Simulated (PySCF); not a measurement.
## Name the molecule from its bond curve

A diatomic of charge 0 contains Md. Its triplet curve at PBE0 in a double-zeta basis (spin-free X2C with a Gaussian nucleus, PySCF), in eV from the separated fragments:

```json
{"R (Å)": "1.790", "E (eV)": "-0.887"}
{"R (Å)": "1.874", "E (eV)": "-1.050"}
{"R (Å)": "1.957", "E (eV)": "-1.144"}
{"R (Å)": "2.019", "E (eV)": "-1.179"}
{"R (Å)": "2.082", "E (eV)": "-1.189"}
{"R (Å)": "2.144", "E (eV)": "-1.180"}
{"R (Å)": "2.228", "E (eV)": "-1.142"}
{"R (Å)": "2.332", "E (eV)": "-1.068"}
{"R (Å)": "2.457", "E (eV)": "-0.952"}
{"R (Å)": "2.623", "E (eV)": "-0.780"}
```

The fit gives ωe = 1176 cm⁻¹ and the rotational constant Bₑ = 3.879 cm⁻¹.

Question: Which atom is the partner?

Answer: The minimum lies at 2.081 Å, so the reduced mass is 16.8576 u Å² cm⁻¹/(Bₑ·Re²) = 1.004 u. With Md at 258.10 u the partner weighs about 1.0 u: H. The molecule is MdH.

Spin–orbit coupling is left out, which matters for elements this heavy, above all for dissociation energies. The state is the lowest single determinant that the PBE0 search found; with open d or f shells the true ground state can be another one.
